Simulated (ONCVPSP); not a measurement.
## PBEsol ONCV dataset for iodine, scalar-relativistic all-electron reference.

```
Element                 : iodine
Generator               : ONCVPSP 4.0.1
Type                    : optimised norm-conserving Vanderbilt (ONCV)
Functional              : PBEsol
Relativity              : scalar-relativistic
Frozen core             : [Kr]
Valence charge          : 17
Reference configuration : 4d10 5s2 5p5
Partial waves           : 5s: rc 1.40 bohr, ncon 4, nbas 9, qcut 5.1 1/bohr, 2 projectors, debl 2 Ha; 5p: rc 1.60 bohr, ncon 4, nbas 7, qcut 5.5 1/bohr, 3 projectors, debl 2.7 Ha; 4d: rc 1.35 bohr, ncon 4, nbas 8, qcut 11.2 1/bohr, 2 projectors, debl 1.5 Ha
Local potential         : polynomial inside 1.25 bohr (lpopt 2, dvloc0 -1 Ha)
Core correction         : Teter function, fcfact 6, rcfact 1.6
```

All-electron outer shells of the reference configuration (PBEsol, scalar-relativistic, ld1.x):

```json
{"shell": "4s", "level (eV)": "-180.33", "outermost node (bohr)": "0.37", "outermost maximum (bohr)": "0.68"}
{"shell": "4p", "level (eV)": "-127.38", "outermost node (bohr)": "0.37", "outermost maximum (bohr)": "0.72"}
{"shell": "4d", "level (eV)": "-50.21", "outermost node (bohr)": "0.35", "outermost maximum (bohr)": "0.78"}
{"shell": "5s", "level (eV)": "-17.45", "outermost node (bohr)": "0.88", "outermost maximum (bohr)": "1.70"}
{"shell": "5p", "level (eV)": "-7.10", "outermost node (bohr)": "0.96", "outermost maximum (bohr)": "2.02"}
```

(1) Is a potential produced?

Results:

(1) No. ONCVPSP 4.0.1 stopped with "optimize: ERROR ps0norm > uunorm, code will stop": the continuity conditions at rc already need more norm inside rc than the all-electron wave has, so norm conservation cannot be met. It happened in the s channel.

Run time: the ONCVPSP run behind this lasted 0.42 s of wall time on one thread (processor not recorded).
